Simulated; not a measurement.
Reactions of C₃H₁₀BN, SMILES `BNC(C)C`.

Isolated molecules relaxed with PBE0-D4/def2-TZVP; ΔE leaves out vibrations. CCSD(T)/CBS is the MP2 limit (def2-TZVPP, def2-QZVPP) plus CCSD(T) − MP2 in def2-TZVPP, frozen cores. This one scheme is used for every species. def2 core potentials past Kr. For I, In outer-core shells are correlated without core-valence functions, which leaves a few kJ/mol of doubt a bond. One conformer a species, not always the lowest.

Question: Order these by ΔE at CCSD(T)/CBS, lowest first. (Best estimate.)
A. `BNC(C)C` + `C[SiH](S)Cl` → `BS[SiH](C)Cl` + `CC(C)N`
B. `BNC(C)C` + `OC1=CC1` → `COC1=CC1` + `BNCC`
C. `BNC(C)C` + `C[O][In]([Cl])[Cl]` → `BOC` + `CC(C)[NH][In]([Cl])[Cl]`
D. `BNC(C)C` + HI → `BI` + `CC(C)N`
E. `BNC(C)C` + `[NH2][InH][OH]` → `CC(C)[O][InH][NH2]` + `BN`

Answer: C (+0.05 eV), E (+0.20 eV), B (+0.53 eV), A (+0.65 eV), D (+0.83 eV).

Largest T1 diagnostic: 0.016, for `[NH2][InH][OH]`.

Wall times of runs on species here: PBE0-D4/def2-TZVP vibrational analysis (14 runs), 3.6 s to 3.3 min each. They ran on 2 to 4 threads of various AMD EPYC and Arm Neoverse processors (where recorded), plus one NVIDIA H100 GPU for 2 of the runs. Some shared hosts and GPUs; development build.
